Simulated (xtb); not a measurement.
xtb input:

```bash
xtb mol.xyz --gfnff --opt tight --chrg 0 --uhf 0
```
mol.xyz:
```
4

V      0.29388572    -0.06698477     0.35608021
O      1.67436778    -0.66736525    -0.12726639
O     -0.34353962    -0.97865716     1.47962538
Cl    -1.02388217     0.86522524    -1.11815981
```

Question: Predict the final energy.

Answer: -0.45715 Eh (GFN-FF).
